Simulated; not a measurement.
Results at the PBE0-D4/def2-TZVP geometry: HOMO–LUMO gap (PBE/def2-TZVPP) 4.86 eV; size of the dipole moment (PBE/def2-TZVPP) 3.32 D; size of the dipole moment (ωB97M-V/def2-TZVPP) 3.41 D.

Each molecule was computed in one conformer, which needn't be the lowest.

(1) Which molecule gave them?
A. `C[B-](C)([NH3+])O`
B. `C[O+](C)[InH3-]`
C. `[AlH3-][OH+][SiH3]`
D. `[CH3][Al-]([CH3])([OH])[PH3+]`

Answers

(1) D. The others give `[AlH3-][OH+][SiH3]`: 4.44, 4.17, 4.36; `C[O+](C)[InH3-]`: 5.08, 3.66, 3.71; `C[B-](C)([NH3+])O`: 5.03, 4.39, 4.51.

Wall-clock times of runs on species here: PBE0-D4/def2-TZVP vibrational analysis (4 runs), 2.3 to 4.9 min each. They ran on 2 to 8 threads of various AMD EPYC, Arm Neoverse and Intel Xeon processors (where recorded). Some shared hosts; development build.
